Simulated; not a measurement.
The numbers below are computed, except where a source is named.
All-electron atom: Ag XXVI in [Ar] 3d4.

Code: a radial shooting solver on a logarithmic mesh with Libxc functionals. Model: scalar-relativistic Kohn-Sham, RPBE, spin-polarised, spherical densities, finite nucleus; open shells are filled with parallel spins first (spin-orbit coupling, left out, can overturn this in heavy ions); Fermi nuclear charge, rms radius 4.5454 fm.

Energy parts (eV):
| part | energy |
|---|---|
| total | -134332.571 |
| kinetic | 139955.146 |
| electron-nucleus | -301086.011 |
| Hartree | 29935.533 |
| exchange-correlation | -3137.238 |

Orbitals (lengths in bohr, moments of r in powers of bohr; r(90%) holds 90 % of the orbital's charge):
| orbital | occ. | eigenvalue (eV) | r(90%) | <1/r> | <r> |
|---|---|---|---|---|---|
| 1s up | 1 | -26365.59 | 0.0558 | 49.43 | 0.03111 |
| 1s down | 1 | -26365.54 | 0.0558 | 49.43 | 0.03111 |
| 2s up | 1 | -4753.361 | 0.207 | 11.28 | 0.1343 |
| 2s down | 1 | -4742.189 | 0.207 | 11.30 | 0.1341 |
| 2p up | 3 | -4372.806 | 0.190 | 10.88 | 0.1171 |
| 2p down | 3 | -4364.534 | 0.190 | 10.90 | 0.1169 |
| 3s up | 1 | -1573.772 | 0.503 | 4.259 | 0.3451 |
| 3s down | 1 | -1560.955 | 0.505 | 4.235 | 0.3464 |
| 3p up | 3 | -1450.055 | 0.503 | 4.096 | 0.3386 |
| 3p down | 3 | -1436.695 | 0.506 | 4.071 | 0.3401 |
| 3d up | 4 | -1273.519 | 0.472 | 3.904 | 0.3058 |
| 3d down | 0 | -1256.970 | 0.475 | 3.885 | 0.3076 |
| 4s up | 0 | -759.2904 | 0.969 | 2.099 | 0.6886 |
| 4s down | 0 | -755.0753 | 0.973 | 2.089 | 0.6910 |
| 4p up | 0 | -711.3006 | 0.991 | 2.023 | 0.6974 |
| 4p down | 0 | -707.0000 | 0.994 | 2.014 | 0.7001 |

The highest occupied level is 3d up at -1273.5 eV. For comparison, the ionisation energy in NIST's Atomic Spectra Database is 1308 eV (theoretical). In exact Kohn-Sham theory the highest level is minus the ionisation energy, but local and semilocal functionals leave it too shallow, through self-interaction and a potential that decays too fast; potentials with the right tail come closer. Summed over all electrons, <r^2> = 1.650 bohr^2, which gives a Langevin (diamagnetic) susceptibility term of -1.31 x 10^-6 cm^3/mol. The electron density at the nucleus is 1.495e+05 e/bohr^3 (large components only).

Cost: the run behind this took 0.19 s of wall time on one thread (processor not recorded).
